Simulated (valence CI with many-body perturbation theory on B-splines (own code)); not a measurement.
Level structure of Cf⁹²⁺

Computed by valence CI with perturbative core correlation (CI+MBPT): four valence electrons over a frozen Dirac-Fock core [He], radial functions for each j: 11 s, 11 p, 10 d, 8 f, 5 g, 2 h, with the one-electron correlation potential Σ1, the two-electron term Σ2, the three-electron term Σ3, Breit, model QED; selected CI, second order for the rest, scaled by the run's own slope (own B-spline code, finite nucleus).

The last digits are not significant, and no measured levels were compared; by estimate large intervals hold to a few tenths of a per cent, small ones and those within an open d or f shell to about a per cent. Among the levels kept, up to 990 cm⁻¹ of a level comes from second order outside the variational space, and about a tenth of that is noise between levels of different J, which matters for small intervals.

Levels 1 to 45 of 160, with energies above the lowest level, (2s^2 2p1/2^2) J=0. "Leading %" is the weight of the configuration and term that name the level; weights of strongly mixed levels are sums over their largest components and can fall short. In the jj column 3d3/2^4 stands for four electrons in 3d with j = 3/2.

```tsv
No.	Configuration	Term	J	E (Ry)	Leading %	g	Leading jj	Second component
1	2s2 2p2	3P	0	0.0	67		2s^2 2p1/2^2 (100 %)	33 % 2s2 2p2 1S
2	2s2 2p2	3P	1	402.7	100	1.444	2s^2 2p1/2 2p3/2 (100 %)	
3	2s2 2p2	1D	2	403.8	66	1.095	2s^2 2p1/2 2p3/2 (100 %)	34 % 2s2 2p2 3P
4	2s 2p3	3P°	2	438.9	50	1.439	2s 2p1/2^2 2p3/2 (100 %)	24 % 2s 2p3 5S°
5	2s 2p3	1P°	1	448.6	32	1.101	2s 2p1/2^2 2p3/2 (100 %)	29 % 2s 2p3 3D°
6	2s2 2p2	3P	2	811.3	66	1.266	2s^2 2p3/2^2 (99 %)	34 % 2s2 2p2 1D
7	2s2 2p2	1S	0	818.4	67		2s^2 2p3/2^2 (99 %)	33 % 2s2 2p2 3P
8	2s 2p3	5S°	2	839.3	51	1.520	2s 2p1/2 2p3/2^2 (100 %)	46 % 2s 2p3 3D°
9	2s 2p3	3D°	3	842.6	100	1.258	2s 2p1/2 2p3/2^2 (100 %)	
10	2s 2p3	3P°	0	850.9	100		2s 2p1/2 2p3/2^2 (100 %)	
11	2s 2p3	3S°	1	853.3	54	1.282	2s 2p1/2 2p3/2^2 (100 %)	44 % 2s 2p3 3D°
12	2s 2p3	1D°	2	853.5	74	1.011	2s 2p1/2 2p3/2^2 (100 %)	21 % 2s 2p3 3D°
13	2s 2p3	3P°	1	854.1	65	1.239	2s 2p1/2 2p3/2^2 (100 %)	33 % 2s 2p3 1P°
14	2p4	3P	2	891.8	67	1.271	2p1/2^2 2p3/2^2 (99 %)	33 % 2p4 1D
15	2p4	1S	0	899.0	66		2p1/2^2 2p3/2^2 (99 %)	34 % 2p4 3P
16	2s 2p3	3P°	2	1254.7	50	1.418	2s 2p3/2^3 (100 %)	21 % 2s 2p3 5S°
17	2s 2p3	1P°	1	1264.3	34	1.116	2s 2p3/2^3 (100 %)	27 % 2s 2p3 3D°
18	2p4	3P	1	1297.6	100	1.444	2p1/2 2p3/2^3 (100 %)	
19	2p4	1D	2	1298.7	67	1.091	2p1/2 2p3/2^3 (100 %)	33 % 2p4 3P
20	2s2 2p 3s	3P°	0	1536.1	100		2s^2 2p1/2 3s (100 %)	
21	2s2 2p 3s	3P°	1	1536.4	67	1.265	2s^2 2p1/2 3s (100 %)	33 % 2s2 2p 3s 1P°
22	2s2 2p 3p	3D	1	1546.2	74	0.597	2s^2 2p1/2 3p1/2 (100 %)	22 % 2s2 2p 3p 1P
23	2s2 2p 3p	3P	0	1552.5	66		2s^2 2p1/2 3p1/2 (99 %)	33 % 2s2 2p 3p 1S
24	2s 2p2 3s	5P	1	1570.2	39	1.947	2s 2p1/2^2 3s (100 %)	33 % 2s 2p2 3s 3S
25	2s 2p2 3s	3P	0	1574.8	67		2s 2p1/2^2 3s (99 %)	32 % 2s 2p2 3s 1S
26	2s 2p2 3p	3P°	1	1581.4	33	1.279	2s 2p1/2^2 3p1/2 (100 %)	19 % 2s 2p2 3p 5D°
27	2s 2p2 3p	3P°	0	1581.6	54		2s 2p1/2^2 3p1/2 (100 %)	38 % 2s 2p2 3p 5D°
28	2s2 2p 3p	3D	2	1667.9	51	1.121	2s^2 2p1/2 3p3/2 (100 %)	33 % 2s2 2p 3p 1D
29	2s2 2p 3p	3P	1	1668.0	49	1.489	2s^2 2p1/2 3p3/2 (100 %)	30 % 2s2 2p 3p 3S
30	2s2 2p 3d	3F°	2	1674.6	75	0.719	2s^2 2p1/2 3d3/2 (100 %)	20 % 2s2 2p 3d 1D°
31	2s2 2p 3d	3D°	1	1676.8	50	0.821	2s^2 2p1/2 3d3/2 (100 %)	33 % 2s2 2p 3d 1P°
32	2s 2p2 3p	3P°	2	1701.4	24	1.414	2s 2p1/2^2 3p3/2 (75 %)	13 % 2s 2p2 3p 5P°
33	2s 2p2 3p	3D°	1	1702.9	29	1.147	2s 2p1/2^2 3p3/2 (100 %)	22 % 2s 2p2 3p 1P°
34	2s2 2p 3d	3F°	3	1703.5	45	1.073	2s^2 2p1/2 3d5/2 (100 %)	33 % 2s2 2p 3d 1F°
35	2s2 2p 3d	3P°	2	1704.0	36	1.323	2s^2 2p1/2 3d5/2 (75 %)	26 % 2s2 2p 3d 3D°
36	2s 2p2 3d	3D	1	1709.0	49	0.479	2s 2p1/2^2 3d3/2 (100 %)	32 % 2s 2p2 3d 5F
37	2s 2p2 3d	3D	2	1709.3	30	1.066	2s 2p1/2^2 3d3/2 (100 %)	16 % 2s 2p2 3d 3F
38	2p4	3P	0	1710.5	66		2p3/2^4 (100 %)	34 % 2p4 1S
39	2s 2p2 3d	3D	3	1736.9	40	1.301	2s 2p1/2^2 3d5/2 (100 %)	16 % 2s 2p2 3d 5D
40	2s 2p2 3d	3D	2	1738.5	27	1.042	2s 2p1/2^2 3d5/2 (100 %)	23 % 2s 2p2 3d 3F
41	2s2 2p 3s	3P°	2	1946.8	99	1.441	2s^2 2p3/2 3s (99 %)	
42	2s2 2p 3s	1P°	1	1947.8	66	1.093	2s^2 2p3/2 3s (99 %)	33 % 2s2 2p 3s 3P°
43	2s2 2p 3p	3D	2	1959.3	48	1.111	2s^2 2p3/2 3p1/2 (98 %)	33 % 2s2 2p 3p 1D
44	2s2 2p 3p	3P	1	1959.3	50	1.425	2s^2 2p3/2 3p1/2 (98 %)	28 % 2s2 2p 3p 3S
45	2s 2p2 3s	5P	2	1971.0	83	1.688	2s 2p1/2 2p3/2 3s (99 %)	8 % 2s 2p2 3s 3P
```

The ionisation energy to 2s2 2p 2P°_1/2 of the next ion comes out as 36468 eV (NIST: 36500 ± 400 eV (theoretical)). All 160 levels together are meant to be complete up to 2249.0 Ry.

The calculation behind this took 94 s of wall time on one thread of Arm Neoverse V1. The host was shared with other jobs.
